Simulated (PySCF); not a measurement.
Predicted microwave data (PBE0-D3(BJ)/def2-SVP geometry optimisation, gas phase in PySCF) for one isomer of C9H10O2:

| Quantity | Value |
| --- | --- |
| Rotational constants | A = 2989, B = 610.8, C = 532.1 MHz |
| Dipole components | \|μa\| = 0.31 D, \|μb\| = 1.75 D, \|μc\| = 0.12 D |
| Inertial defect | -46.81 u·Å² |
| κ | -0.94 |

**Question.** Which candidate fits, each taken in the one conformer that was computed?
A. `[CH3:1][O:2][CH2:3][c:4]1[cH:5][cH:6][cH:7][cH:8][c:9]1[CH:10]=[O:11]` with C1–O2–C3–C4 180°, O2–C3–C4–C5 0°, C8–C9–C10–O11 180°
B. `[CH3:1][CH2:2][c:3]1[cH:4][cH:5][c:6]([C:7](=[O:8])[OH:9])[cH:10][cH:11]1` with C1–C2–C3–C4 -88°, C5–C6–C7–O8 -1°, C6–C7–O9–H 180°
C. `[CH3:1][O:2][C:3](=[O:4])[c:5]1[cH:6][cH:7][cH:8][cH:9][c:10]1[CH3:11]` with C1–O2–C3–O4 0°, O2–C3–C5–C6 -2°
D. `[CH3:1][CH2:2][O:3][C:4](=[O:5])[c:6]1[cH:7][cH:8][cH:9][cH:10][cH:11]1` with C1–C2–O3–C4 84°, C2–O3–C4–O5 1°, O3–C4–C6–C7 180°

**Answer.** D. It is CCOC(=O)c1ccccc1, a near-prolate asymmetric top, point group C1. The candidates at the same level (rigid rotor, commonest isotopes):

```csv
SMILES,A (MHz),B (MHz),C (MHz),μa (D),μb (D),μc (D),Δ (u·Å²),point group,rotor
COCc1ccccc1C=O,1552,893.7,571.2,0.96,1.37,0.00,-6.33,Cs,asymmetric top
COC(=O)c1ccccc1C,2061,835.0,598.7,0.29,1.35,0.03,-6.34,–,asymmetric top
CCc1ccc(C(=O)O)cc1,3218,557.9,498.6,1.79,1.41,0.05,-49.30,–,near-prolate asymmetric top
CCOC(=O)c1ccccc1,2989,610.8,532.1,0.31,1.75,0.12,-46.81,C1,near-prolate asymmetric top
```

`COCc1ccccc1C=O` has A 48 % too low; `CCc1ccc(C(=O)O)cc1` has B 9 % too low; `COC(=O)c1ccccc1C` has B 37 % too high. No structure here is proved a minimum.

Time and hardware: 4 timed runs behind this (PBE0-D3(BJ)/def2-SVP geometry optimisation; inputs of 21 atoms) took 2.9 to 10 min of wall time each, on one thread of Intel Xeon Platinum 8259CL (where recorded). Some hosts were shared with other jobs.
